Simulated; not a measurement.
Computed with an electronic-structure code on PBE0-D4/def2-TZVP structures; ΔE is electronic, products minus reactants. CBS: MP2 limit from def2 TZ/QZ plus the TZ coupled-cluster correction, frozen cores. This one scheme is used for every species. DFT in def2-TZVPP. B3LYP here is the variant with VWN-RPA as its local correlation; programs differ in this. For Ge outer-core shells are correlated without core-valence functions, which leaves a few kJ/mol of doubt a bond. Scalar relativity is left out up to krypton. Each species was taken in one conformer, which may not be the lowest.

`C[O][Al]([OH])[SH]` + `[CH2]1[CH2][GeH2]1` → `C[CH]1[CH2][GeH2]1` + `[OH][Al]([OH])[SH]`  (formal exchange of groups at a C–O bond)

```json
{"level": "PBE-D4", "ΔE (kcal/mol)": "-14.7", "difference from CCSD(T)/CBS": "1.5"}
{"level": "r2SCAN-D4", "ΔE (kcal/mol)": "-14.7", "difference from CCSD(T)/CBS": "1.5"}
{"level": "ωB97X-V", "ΔE (kcal/mol)": "-14.0", "difference from CCSD(T)/CBS": "2.2"}
{"level": "B2PLYP", "ΔE (kcal/mol)": "-14.3", "difference from CCSD(T)/CBS": "1.9"}
{"level": "PBE", "ΔE (kcal/mol)": "-14.3", "difference from CCSD(T)/CBS": "1.9"}
{"level": "r2SCAN", "ΔE (kcal/mol)": "-14.6", "difference from CCSD(T)/CBS": "1.6"}
{"level": "PBE0", "ΔE (kcal/mol)": "-14.5", "difference from CCSD(T)/CBS": "1.7"}
{"level": "B3LYP", "ΔE (kcal/mol)": "-12.9", "difference from CCSD(T)/CBS": "3.3"}
{"level": "HF/def2-TZVPP", "ΔE (kcal/mol)": "-11.4", "difference from CCSD(T)/CBS": "4.8"}
{"level": "MP2/def2-TZVPP", "ΔE (kcal/mol)": "-17.1", "difference from CCSD(T)/CBS": "-0.9"}
{"level": "CCSD/def2-TZVPP", "ΔE (kcal/mol)": "-14.9", "difference from CCSD(T)/CBS": "1.3"}
{"level": "CCSD(T)/def2-TZVPP", "ΔE (kcal/mol)": "-15.3", "difference from CCSD(T)/CBS": "0.9"}
{"level": "HF/def2-QZVPP", "ΔE (kcal/mol)": "-11.2", "difference from CCSD(T)/CBS": "5.0"}
{"level": "SCS-MP2/def2-QZVPP", "ΔE (kcal/mol)": "-15.9", "difference from CCSD(T)/CBS": "0.3"}
{"level": "HF/CBS(def2)", "ΔE (kcal/mol)": "-11.2", "difference from CCSD(T)/CBS": "5.0"}
{"level": "MP2/CBS(def2)", "ΔE (kcal/mol)": "-18.0", "difference from CCSD(T)/CBS": "-1.8"}
{"level": "CCSD(T)/CBS", "ΔE (kcal/mol)": "-16.2", "difference from CCSD(T)/CBS": "0"}
```

Largest T1 diagnostic among the species: 0.012.

In def2-TZVPP, CCSD(T) changes the Hartree–Fock value by −3.9 kcal/mol (the triples alone add −0.4 kcal/mol) and MP2 changes it by −5.8 kcal/mol.

CCSD(T)/CBS has its own doubt, a few kJ/mol and more with outer-core shells, so smaller differences from it don't rank the levels.

Wall times of runs on species here (7 to 12 atoms): PBE-D4/def2-TZVPP single point (4 runs), 2.3 to 5.5 s each on 2 to 4 threads; r2SCAN-D4/def2-TZVPP single point (4 runs), 4.4 to 8 s each on 2 to 4 threads; CCSD(T)/def2-QZVPP single point, 7.5 s on one NVIDIA H100 GPU, with 2 threads; MP2/def2-QZVPP single point (3 runs), 19 to 32 s each on 2 to 4 threads; PBE0-D4/def2-TZVP relaxation (4 runs), 20 to 41 s each on 2 to 4 threads; PBE0-D4/def2-TZVP vibrational analysis (2 runs), 2.1 to 2.3 min each on 2 to 4 threads. The processor was Arm Neoverse V1 (where recorded). Some hosts and some GPUs were shared with other jobs. The program was a development build.
